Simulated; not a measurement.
The numbers below are computed, except where a source is named.
Valence configurations of Np IV (all share [Rn]). Level of theory: scalar-relativistic Kohn-Sham, r2SCAN, spin-polarised, spherical densities, finite nucleus; open shells are filled with parallel spins first (spin-orbit coupling, left out, can overturn this in heavy ions); meta-GGA in the generalised Kohn-Sham scheme; Fermi nuclear charge, rms radius 5.7436 fm (a radial shooting solver on a logarithmic mesh with Libxc functionals). Energies are relative to 5f4; eigenvalues in eV for spin up.

[
 {"valence": "5f4", "E (eV)": "0.000", "moment (Bohr magnetons)": "4", "e(5f)": "-27.902", "e(6d)": "-", "e(7p)": "-", "e(7s)": "-"},
 {"valence": "5f3.5 7p0.5", "E (eV)": "6.553", "moment (Bohr magnetons)": "4", "e(5f)": "-31.287", "e(6d)": "-", "e(7p)": "-17.375", "e(7s)": "-"},
 {"valence": "5f1.5 7s2 7p0.5", "E (eV)": "30.936", "moment (Bohr magnetons)": "2", "e(5f)": "-42.842", "e(6d)": "-", "e(7p)": "-20.040", "e(7s)": "-27.353"},
 {"valence": "5f3.5 6d0.5", "E (eV)": "2.953", "moment (Bohr magnetons)": "4", "e(5f)": "-29.713", "e(6d)": "-23.434", "e(7p)": "-", "e(7s)": "-"},
 {"valence": "5f3 7s1", "E (eV)": "7.591", "moment (Bohr magnetons)": "4", "e(5f)": "-33.450", "e(6d)": "-", "e(7p)": "-", "e(7s)": "-24.627"},
 {"valence": "5f2 7s2", "E (eV)": "20.073", "moment (Bohr magnetons)": "2", "e(5f)": "-39.239", "e(6d)": "-", "e(7p)": "-", "e(7s)": "-25.941"},
 {"valence": "5f2.5 7s1 7p0.5", "E (eV)": "15.978", "moment (Bohr magnetons)": "4", "e(5f)": "-36.925", "e(6d)": "-", "e(7p)": "-19.144", "e(7s)": "-26.065"},
 {"valence": "5f1.5 6d1 7s1 7p0.5", "E (eV)": "26.569", "moment (Bohr magnetons)": "4", "e(5f)": "-40.817", "e(6d)": "-29.262", "e(7p)": "-19.624", "e(7s)": "-27.067"},
 {"valence": "5f3 6d1", "E (eV)": "6.346", "moment (Bohr magnetons)": "4", "e(5f)": "-31.535", "e(6d)": "-24.349", "e(7p)": "-", "e(7s)": "-"},
 {"valence": "5f2 7p2", "E (eV)": "32.421", "moment (Bohr magnetons)": "4", "e(5f)": "-41.622", "e(6d)": "-", "e(7p)": "-20.872", "e(7s)": "-"}
]

NIST lists [Rn] 5f4 as the ground configuration; this level of theory agrees among the configurations tried. The energies are those of spherical high-spin densities, not of single terms.

Time and hardware: 10 timed runs behind this took 0.36 to 0.45 s of wall time each (median 0.39 s), on one thread (processor not recorded).
